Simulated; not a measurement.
Values are calculated unless marked as measured or tabulated.
Spin polarisation of the 5f8 shell in Cm2+. Start: [Rn] 5f(up 4, down 4); electrons of 5f are moved from spin down to spin up, other shells keep equal spins. Code: a radial shooting solver on a logarithmic mesh with Libxc functionals. Model: scalar-relativistic Kohn-Sham, r2SCAN, spin-polarised, spherical densities, finite nucleus; meta-GGA in the generalised Kohn-Sham scheme; Fermi nuclear charge, rms radius of each element as measured or else 0.836 A^(1/3) + 0.57 fm.

moment (Bohr magnetons) = 0: E - E(0) (eV) 0.000; e(5f up) (eV) -16.573; e(5f down) (eV) -16.573; 6p down minus up (eV) 0.000; 6s down minus up (eV) 0.000; 5d down minus up (eV) 0.000
moment (Bohr magnetons) = 1: E - E(0) (eV) -0.184; e(5f up) (eV) -16.926; e(5f down) (eV) -16.190; 6p down minus up (eV) 0.422; 6s down minus up (eV) 0.640; 5d down minus up (eV) 0.794
moment (Bohr magnetons) = 2: E - E(0) (eV) -0.737; e(5f up) (eV) -17.249; e(5f down) (eV) -15.775; 6p down minus up (eV) 0.846; 6s down minus up (eV) 1.283; 5d down minus up (eV) 1.587
moment (Bohr magnetons) = 3: E - E(0) (eV) -1.660; e(5f up) (eV) -17.541; e(5f down) (eV) -15.326; 6p down minus up (eV) 1.273; 6s down minus up (eV) 1.929; 5d down minus up (eV) 2.378
moment (Bohr magnetons) = 4: E - E(0) (eV) -2.954; e(5f up) (eV) -17.803; e(5f down) (eV) -14.841; 6p down minus up (eV) 1.705; 6s down minus up (eV) 2.580; 5d down minus up (eV) 3.165
moment (Bohr magnetons) = 5: E - E(0) (eV) -4.624; e(5f up) (eV) -18.032; e(5f down) (eV) -14.318; 6p down minus up (eV) 2.144; 6s down minus up (eV) 3.239; 5d down minus up (eV) 3.949
moment (Bohr magnetons) = 6: E - E(0) (eV) -6.672; e(5f up) (eV) -18.228; e(5f down) (eV) -13.753; 6p down minus up (eV) 2.595; 6s down minus up (eV) 3.905; 5d down minus up (eV) 4.727

At moment 6 the spin-polarisation energy is -6.672 eV and the 5f exchange splitting 4.476 eV, that is 0.746 eV per Bohr magneton; E = -I m^2/4 would give I = 0.741 eV.

Cost: 7 timed runs behind this took 0.26 to 0.35 s of wall time each (median 0.29 s), on one thread (processor not recorded).
